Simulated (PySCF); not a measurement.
# Inner-shell spinors of the heavy atoms in SMILES C=[CH][Sn]([SiH3])([SiH3])[SiH3], C2H12Si3Sn

Geometry (Å), atoms numbered from 1 in this order:
```xyz
18

Sn   -0.1200    0.2056   -0.1066
C    -0.0274   -0.1214    2.0175
C     0.6250   -1.1469    2.5702
H    -0.5460    0.5917    2.6703
H     1.1638   -1.8939    1.9752
H     0.6546   -1.2927    3.6571
Si    2.2810    0.3061   -1.0135
H     3.0486   -0.8859   -0.5348
H     2.9804    1.5426   -0.5460
H     2.2759    0.2963   -2.5094
Si   -1.4026    2.3740   -0.5964
H    -2.8009    2.2829   -0.0725
H    -1.4629    2.6079   -2.0723
H    -0.7311    3.5472    0.0441
Si   -1.3198   -1.7923   -1.1874
H    -0.6695   -3.0691   -0.7561
H    -1.2463   -1.7037   -2.6790
H    -2.7592   -1.8316   -0.7824
```

Level of theory for the core levels: PBE0/pcSseg-1 (x2c-TZVPall-2c with s functions decontracted on Sn), isolated molecule, finite nuclei, structure from PBE0-D3(BJ)/def2-SVP (PySCF 2.14.0).

Spinor energies are not binding energies: they lack relaxation and carry the functional's self-interaction error, while the splittings of deep shells compare well with spectra.

Q: List the spinor energies −ε of Sn1 between 25 eV and 9 keV with their spin–orbit splittings (spin–orbit X2C-1e with SNSO screening).

A: 
```
shell  −ε (eV)  splitting (eV)
   2s   4409.3                
2p1/2   4115.4          230.17
2p3/2   3885.2                
   3s    860.9                
3p1/2    741.3           42.49
3p3/2    698.8                
3d3/2    488.0            8.61
3d5/2    479.4                
   4s   140.26                
4p1/2   100.00            7.67
4p3/2    92.33                
4d3/2    28.92            1.05
4d5/2    27.87
```

The PySCF run behind this (18 atoms in its input) took 5.7 min of wall time on one thread of Arm Neoverse V2, with a peak memory of 1.8 GiB. The host was shared, so the time is rough.
